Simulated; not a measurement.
# Molecular dynamics of ClH₅OSi₂

The input (input.yaml):

```yaml
crystal:
  periodic: [false, false, false]
  atoms:
    - { symbol: Si, position_ang: [0.051557, -0.053179, -0.170227] }
    - { symbol: O, position_ang: [-0.527308, -0.438847, 1.346051] }
    - { symbol: Si, position_ang: [-1.438067, -0.457082, 2.78824] }
    - { symbol: H, position_ang: [-2.681439, -1.271703, 2.580597] }
    - { symbol: H, position_ang: [-0.594183, -1.0802, 3.858521] }
    - { symbol: H, position_ang: [-1.806398, 0.945807, 3.171454] }
    - { symbol: H, position_ang: [1.509723, 0.263548, -0.110202] }
    - { symbol: Cl, position_ang: [-0.935305, 1.777919, -0.896341] }
    - { symbol: H, position_ang: [-0.295678, -1.120263, -1.156792] }
basis:
  gaussian: { orbitals: "6-31G" }
hamiltonian:
  xc: b3lyp
  dispersion: d4
md:
  timestep: 0.5
  n_steps: 166
  ensemble: nvt_langevin
  temperature: 300.0
  initial_velocities: maxwell_boltzmann
  seed: 332796
  friction: 0.005
```

Command:

```bash
$ dft run input.yaml --threads 1 --pin off --max-ram 2048MiB --backend cpu --events-out ev --progress --plain --runs-dir out
```

It starts from a relaxed structure.

Output, in part (step lines, the closing report, with atoms numbered from 0):

```
md step     0: t =     0.00 fs  T =   266.7 K  F+E_penalty+E_count = -30406.38636939 eV  E_kin = 0.310224 eV  (24 SCF iters)
md step     1: t =     0.50 fs  T =   256.7 K  F+E_penalty+E_count = -30406.38353744 eV  E_kin = 0.298582 eV  (23 SCF iters)
md step     2: t =     1.00 fs  T =   236.0 K  F+E_penalty+E_count = -30406.37563787 eV  E_kin = 0.274572 eV  (22 SCF iters)
md step     3: t =     1.50 fs  T =   229.7 K  F+E_penalty+E_count = -30406.36400212 eV  E_kin = 0.267161 eV  (22 SCF iters)
md step     4: t =     2.00 fs  T =   215.3 K  F+E_penalty+E_count = -30406.35021121 eV  E_kin = 0.250468 eV  (23 SCF iters)
md step     5: t =     2.50 fs  T =   193.1 K  F+E_penalty+E_count = -30406.33607551 eV  E_kin = 0.224681 eV  (23 SCF iters)
md step     6: t =     3.00 fs  T =   181.8 K  F+E_penalty+E_count = -30406.32235096 eV  E_kin = 0.211482 eV  (23 SCF iters)
md step     7: t =     3.50 fs  T =   177.8 K  F+E_penalty+E_count = -30406.30970821 eV  E_kin = 0.206820 eV  (23 SCF iters)
[... lines left out ...]
Total energy: -30406.17319240 eV, -1117.4062547762 hartree
Atom 0 at    -0.141674    -0.118579    -0.120103 Å, force     0.710395    -1.357303     0.026692 eV/Å
Atom 1 at    -0.696575    -0.403484     1.423779 Å, force     0.294519    -0.095275    -0.471236 eV/Å
Atom 2 at    -1.661392    -0.244975     2.795972 Å, force     0.758738     0.449307     0.875777 eV/Å
Atom 3 at    -2.534153    -1.427549     3.017032 Å, force    -0.372427    -0.050381    -0.199830 eV/Å
Atom 4 at    -0.714720    -0.216751     3.994171 Å, force    -0.320659     0.109010    -0.243818 eV/Å
Atom 5 at    -2.295003     1.095170     2.583593 Å, force    -0.431876    -0.098393     0.310817 eV/Å
Atom 6 at     1.353019    -0.184755    -0.216105 Å, force    -0.009541     0.427742     0.238069 eV/Å
Atom 7 at    -0.828377     1.755546    -0.905048 Å, force    -0.217764     0.524296    -0.207116 eV/Å
Atom 8 at    -0.595749    -1.262251    -0.953627 Å, force    -0.411384     0.090998    -0.329356 eV/Å
Dipole moment:    -0.064539    -0.329583     0.280812 e Å
```

The steps, from the saved trajectory:

| time (fs) | T (K) | potential energy less start (eV) |
| --- | --- | --- |
| 0 | 267 | 0.000 |
| 2.5 | 193 | 0.050 |
| 5 | 159 | 0.106 |
| 7.5 | 118 | 0.156 |
| 10 | 87 | 0.207 |
| 12.5 | 109 | 0.190 |
| 15 | 157 | 0.146 |
| 17.5 | 147 | 0.153 |
| 20 | 161 | 0.142 |
| 22.5 | 179 | 0.130 |
| 25 | 152 | 0.145 |
| 27.5 | 172 | 0.131 |
| 30 | 178 | 0.096 |
| 32.5 | 172 | 0.099 |
| 35 | 182 | 0.099 |
| 37.5 | 173 | 0.105 |
| 40 | 164 | 0.157 |
| 42.5 | 155 | 0.179 |
| 45 | 204 | 0.162 |
| 47.5 | 185 | 0.183 |
| 50 | 197 | 0.176 |
| 52.5 | 256 | 0.124 |
| 55 | 217 | 0.168 |
| 57.5 | 194 | 0.215 |
| 60 | 172 | 0.212 |
| 62.5 | 128 | 0.256 |
| 65 | 134 | 0.247 |
| 67.5 | 208 | 0.143 |
| 70 | 226 | 0.112 |
| 72.5 | 247 | 0.096 |
| 75 | 305 | 0.072 |
| 77.5 | 259 | 0.133 |
| 80 | 178 | 0.215 |
| 82.5 | 186 | 0.214 |

The run went to its last step. The mean temperature of the second half is 32 % below the set value. A run of 0.083 ps of so small a system gives no equilibrium averages. Limits of this set-up: no polarisation functions.

The same pairs are bonded in the first frame and the last. Pairs count as bonded within 1.25 times the sum of covalent radii (0.12 Å more for H–H).

Last frame:

```xyz
9
Properties=species:S:1:pos:R:3
Si -0.142 -0.119 -0.120
O -0.697 -0.404 1.424
Si -1.661 -0.245 2.796
H -2.534 -1.427 3.017
H -0.715 -0.217 3.994
H -2.295 1.095 2.584
H 1.353 -0.185 -0.216
Cl -0.828 1.756 -0.905
H -0.596 -1.262 -0.954
```

Time of the run: 9 min on 1 thread of Arm Neoverse V1, on a shared host, peak memory 0.13 GiB.
